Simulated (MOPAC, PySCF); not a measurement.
H₂₂Ge₄Si₆, SMILES `[SiH3][SiH2][GeH2][SiH2][GeH2][SiH2][GeH2][SiH2][GeH2][SiH3]`, neutral singlet in the gas phase. 

Cartesian coordinates (Å):
SMILES: [SiH2]([GeH2][SiH2][GeH2][SiH2][GeH2][SiH2][SiH3])[GeH2][SiH3]
```xyz
32

Si     7.8352     1.3687    -0.6033
Si     6.0624    -0.1762    -0.6472
Ge     3.9891     0.8913    -0.0885
Si     2.1635    -0.6600    -0.1261
Ge     0.0800     0.3681     0.4622
Si    -1.7256    -1.2072     0.4066
Ge    -3.8072    -0.2298     1.0818
Si    -5.6036    -1.8117     0.9680
Ge    -7.6829    -0.8789     1.7088
Si    -9.4629    -2.4645     1.4780
H      7.5507     2.4861    -1.5715
H      9.1442     0.7250    -0.9776
H      7.9598     1.9519     0.7790
H      5.9405    -0.7875    -2.0200
H      6.3194    -1.2884     0.3378
H      4.0971     1.5301     1.3254
H      3.7113     2.0438    -1.0953
H      2.4490    -1.7821     0.8396
H      2.0509    -1.2556    -1.5065
H     -0.2222     1.5344    -0.5211
H      0.1917     0.9811     1.8872
H     -1.8621    -1.7524    -0.9924
H     -1.4043    -2.3606     1.3228
H     -4.1320     0.9855     0.1673
H     -3.6772     0.3069     2.5357
H     -5.2659    -3.0082     1.8209
H     -5.7495    -2.2872    -0.4553
H     -7.9974     0.3973     0.8780
H     -7.5442    -0.4431     3.1949
H     -9.5953    -2.8611     0.0322
H     -9.1496    -3.6934     2.2887
H    -10.7737    -1.8923     1.9480
```
Charge 0, multiplicity 1.

All levels are single points at this geometry (PBE-D3(BJ)/def2-SVP); Pople sets use spherical d functions. Orbital energies aren't observables, and empty levels follow the basis.

| level | HOMO (eV) | LUMO (eV) | gap (eV) | dipole (D) | vertical IE, Delta-SCF (eV) |
|---|---|---|---|---|---|
| PBE-D3(BJ)/def2-TZVP in PySCF | -6.05 | -2.03 | 4.02 | 0.13 | 7.61 |
| PBE0-D3(BJ)/def2-TZVP in PySCF | -6.95 | -1.33 | 5.62 | 0.18 | 8.01 |
| B3LYP/3-21G in PySCF | -6.80 | -1.21 | 5.59 | 0.33 | – |
| B3LYP/6-31G* in PySCF | -6.61 | -1.24 | 5.37 | 0.14 | 7.83 |
| B3LYP/LANL2DZ in PySCF | -6.93 | -1.12 | 5.81 | 0.05 | – |
| BP86/6-31G* in PySCF | -6.02 | -1.89 | 4.12 | 0.07 | – |
| M06-2X/6-31G* in PySCF | -7.68 | -0.48 | 7.20 | 0.08 | – |
| PBE/6-31G* in PySCF | -5.93 | -1.82 | 4.11 | 0.05 | 7.52 |
| SVWN5/6-31G* in PySCF | -6.00 | -2.00 | 4.01 | 0.08 | 7.61 |
| HF/3-21G in PySCF | -8.92 | 1.63 | 10.55 | 0.49 | – |
| HF/6-31G* in PySCF | -8.91 | 1.88 | 10.80 | 0.01 | 8.05 |
| AM1 in MOPAC | -10.18 | -1.26 | 8.92 | 3.07 | – |
| PM6 in MOPAC | -8.66 | -1.12 | 7.54 | 0.56 | – |
